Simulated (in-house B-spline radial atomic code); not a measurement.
Inner levels of seaborgium as electrons are removed. A shift is the extra binding of the orbital against the neutral atom ([Rn] 5f14 6d4 7s2). Computed with a radial B-spline atomic code at the basis-set limit: non-relativistic Hartree-Fock, average of the configuration, point nuclei.

This level leaves out relativity, spin-orbit splitting included, which matters for heavy ions.

```tsv
ion	configuration	shift of 2p (eV)	shift of 1s (eV)	shift of 3p (eV)	radius of 2p (bohr)	radius of 1s (bohr)	radius of 3p (bohr)	Σ<r²> (bohr²)	change of density at nucleus (bohr⁻³)
Sg64+	[Kr] 4d6	3726.09	3735.49	3577.64	0.049934	0.014252	0.13562	1.501	378.68
Sg65+	[Kr] 4d5	3848.24	3860.88	3685.81	0.049925	0.014252	0.13547	1.4151	507.44
Sg66+	[Kr] 4d4	3971.46	3987.41	3794.78	0.049917	0.014252	0.13533	1.3306	637.9
Sg67+	[Kr] 4d3	4095.73	4115.09	3904.53	0.049908	0.014252	0.13518	1.2476	770.06
Sg68+	[Kr] 4d2	4221.07	4243.91	4015.06	0.049899	0.014252	0.13503	1.1658	903.92
Sg69+	[Kr] 4d1	4347.47	4373.89	4126.38	0.04989	0.014252	0.13488	1.0855	1039.5
Sg70+	[Ar] 3d10 4s2 4p6	4474.92	4505	4238.47	0.04988	0.014252	0.13473	1.0064	1176.78
```

Timing: 8 timed runs behind this needed 0.04 to 0.14 s of wall time each (median 0.07 s), on one thread (processor not recorded).
